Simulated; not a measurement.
Reactions of BClH2O, SMILES `OBCl`.

Gas-phase electronic energies from the program, PBE0-D4/def2-TZVP geometries. CCSD(T)/CBS adds triple-zeta CCSD(T) − MP2 to the extrapolated MP2 energy (def2 sets, frozen cores). This one scheme is used for every species. Double bonds are as drawn, so ΔE can hold a change between cis and trans. Functionals use def2-TZVPP. For Ge outer-core shells are correlated without core-valence functions, which leaves a few kJ/mol of doubt a bond. Scalar relativity is left out up to krypton. One conformer a species, not always the lowest.

```
                                           reaction  CCSD(T)/CBS(def2) (kJ/mol)
`OBCl` + `O[B](F)[GeH3]` → `OBB(O)F` + `[Cl][GeH3]`                           ?
        `OBCl` + `CB(O)OCF` → `OB(Cl)CF` + `CB(O)O`                         -22
       `OBCl` + `C/N=C(/C)Cl` → `C/N=C(\C)BO` + Cl₂                         242
                `OBCl` + `BC#CC` → `BC#CBO` + `CCl`                          94
```

(1) Fill in the missing values. (Best estimate.)

Largest T1 diagnostic: 0.016, for `BC#CBO`.

Answers

(1) Computed: `OBCl` + `O[B](F)[GeH3]` → `OBB(O)F` + `[Cl][GeH3]`: +44.5 kJ/mol.

Wall-clock times of runs on species here (2 to 14 atoms): PBE0-D4/def2-TZVPP single point (13 runs), 0.6 to 5.5 s each; PBE0-D4/def2-TZVP vibrational analysis (13 runs), 4.2 s to 4 min each. They ran on 2 to 4 threads of various AMD EPYC, Arm Neoverse and Intel Xeon processors (where recorded). Some hosts were shared with other jobs. The program was a development build.
